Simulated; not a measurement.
Problem. These are the eigenvalues of the occupied orbitals of an atom or ion with whole-number occupations (hartree). All-electron calculation, Dirac Kohn-Sham, PBEsol, spin-unpolarised, spherical densities, point nucleus. Program: a radial shooting solver on a logarithmic mesh with Libxc functionals.

1s1/2: -6096.570
2s1/2: -1206.592
2p1/2: -1167.223
2p3/2: -873.5127
3s1/2: -317.9750
3p1/2: -300.3829
3p3/2: -230.2357
3d3/2: -204.5915
3d5/2: -191.8526
4s1/2: -87.86588
4p1/2: -79.68882
4p3/2: -60.15147
4d3/2: -47.89982
4d5/2: -44.58374
4f5/2: -28.44837
4f7/2: -27.49676
5s1/2: -21.50570
5p1/2: -18.03098
5p3/2: -12.69364
5d3/2: -7.77483
5d5/2: -7.00302
6s1/2: -3.59324
6p1/2: -2.47779
6p3/2: -1.55031
5f5/2: -1.41026
5f7/2: -1.27438
7s1/2: -0.47257
6d3/2: -0.41285
7f5/2: -0.01323

Which element is it, and in what charge state? The configuration may be excited. Open shells, if any, fill j = l - 1/2 first.

Solution. Z = 106, seaborgium, charge 0: Sg in [Rn] 5f14 6d3 7s2 7f1. The list shows which subshells hold electrons but not how many an open one holds; the 1s level, -6096.6 hartree, gives Z - s = 110.4 by -(Z - s)^2/2, which with screening and relativity narrows Z to a few neighbours, and the depths of the outer levels then fix element, charge and occupations together.

Timing: the run behind this took 0.3 s of wall time on one thread (processor not recorded).
